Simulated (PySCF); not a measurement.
**[Gd(MeOH)2]3+ at several levels of theory**

Computed with PySCF 2.14.0 (density fitting, no spin-orbit coupling) at the geometry relaxed with BP86:

```xyz
13
[Gd(MeOH)2]3+ (singlet in the valence; each metal's 4f electrons, 7 of them, lie in its core potential, out of spins and levels)
Gd    1.2139    0.0000    0.0000
O     0.0236    0.4102    1.7923
H    -0.9692    0.3370    1.8516
C     0.4740    0.8735    3.2254
H     0.1051    0.0944    3.9216
H     1.5800    0.9268    3.2076
H     0.0074    1.8662    3.3792
O     0.0236   -0.4102   -1.7923
H    -0.9692   -0.3370   -1.8516
C     0.4740   -0.8735   -3.2254
H     0.1051   -0.0944   -3.9216
H     1.5800   -0.9268   -3.2076
H     0.0074   -1.8662   -3.3792
```

```tsv
level	basis	state	HOMO (eV)	gap (eV)	charge on Gd1 (e)	population of f-type functions on Gd1 (polarisation alone where 4f lies in the core)	dipole about the centre of mass (D)	largest force component (eV/Å)
BP86	Gd lcecp-1-SVP with ECP53, O def2-SVP, H def2-SVP, C def2-SVP	singlet	-21.68	3.67	1.95	0.04	2.46	0.01
BLYP	the same	singlet	-21.49	3.53	1.92	0.04	2.48	0.30
HF	the same	singlet	-26.97	13.00	2.35	0.04	1.29	1.54
M06-L	the same	singlet	-21.76	4.27	2.13	0.04	2.04	0.54
```

In the lcecp rows the 4f levels are missing from HOMO and gap, and the state counts the valence alone.

Charges are Mulliken's, which hang on the basis. The relaxation used the grid (50, 194), these runs (75, 302) or, all-electron (x2c bases, spin-free X2C Hamiltonian), (99, 590).

Question: What does TPSS with Gd lcecp-1-SVP with ECP53, O def2-SVP, H def2-SVP, C def2-SVP give here?

Answer: state singlet, HOMO (eV) -21.73, gap (eV) 3.96, charge on Gd1 (e) 1.99, population of f-type functions on Gd1 (polarisation alone where 4f lies in the core) 0.04, dipole about the centre of mass (D) 2.32, largest force component (eV/Å) 0.36. Time: 32 s on 2 threads of AMD EPYC 7R43 64-Core Processor (Zen 3), with other jobs on the host, from an already converged density.

In the first row's basis the gap widens with exact exchange: 3.5 to 4.3 eV for BLYP, BP86, TPSS, M06-L (none); 13.0 eV for Hartree–Fock (rising or full at long range).

An lcecp potential fixes the number of 4f electrons, so in runs with it no electron can move into or out of that shell.
